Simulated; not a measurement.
Reactions of CH₆Sn (`[CH3][SnH3]`).

Program: an electronic-structure code. Geometries: PBE0-D4/def2-TZVP. ΔE: electronic, gas phase. CCSD(T)/CBS adds triple-zeta CCSD(T) − MP2 to the extrapolated MP2 energy (def2 sets, frozen cores). This one scheme is used for every species, atoms too. Functionals use def2-TZVPP. Open shells (•) are unrestricted, without spin–orbit coupling. Spin–orbit coupling would lower the free atoms: a little for C; strongly for Sn. Elements past krypton have def2 core potentials. For Ga, Sn outer-core shells are correlated without core-valence functions, so the limit isn't a true one: a few kJ/mol of doubt a bond, and 10 to 20 or more in all where bonds break to atoms. Scalar relativity is left out up to krypton. One conformer a species, not always the lowest.

```
                                                            reaction  PBE0-D4 (kJ/mol)  ωB97M-V (kJ/mol)  HF/CBS(def2) (kJ/mol)  CCSD/CBS(def2) (kJ/mol)
`[CH3][SnH3]` + `[F][GaH][GaH2]` → `[CH3][SnH2][GaH2]` + `[F][GaH2]`                -9                -8                     -8                      -12
                                `[CH3][SnH3]` → `[CH3]`• + `[SnH3]`•               296               304                    192                      306
                                     `[CH3][SnH3]` → C• + 6 H• + Sn•              2327              2350                   1760                     2344
             `[CH3][SnH3]` + `OC(F)(F)F` → `FC(F)(F)[O][SnH3]` + CH₄               -59               -66                    -73                      -65
```

Give the CCSD(T)/CBS values in the same order. (Best estimate.)

Computed: -12, 316, 2366, -65 kJ/mol.

Largest T1 diagnostic: 0.015, for `[SnH3]`•.

Wall-clock times of runs on species here (4 to 10 atoms): PBE0-D4/def2-TZVPP single point (9 runs), 0.25 to 6 s each; wB97M-V/def2-TZVPP single point (9 runs), 0.9 to 24 s each; PBE0-D4/def2-TZVP relaxation (9 runs), 0.85 s to 3.3 min each; PBE0-D4/def2-TZVP vibrational analysis (9 runs), 1.7 s to 4.2 min each. They ran on 2 to 4 threads of Arm Neoverse V1 (where recorded). Some hosts were shared with other jobs. The program was a development build.
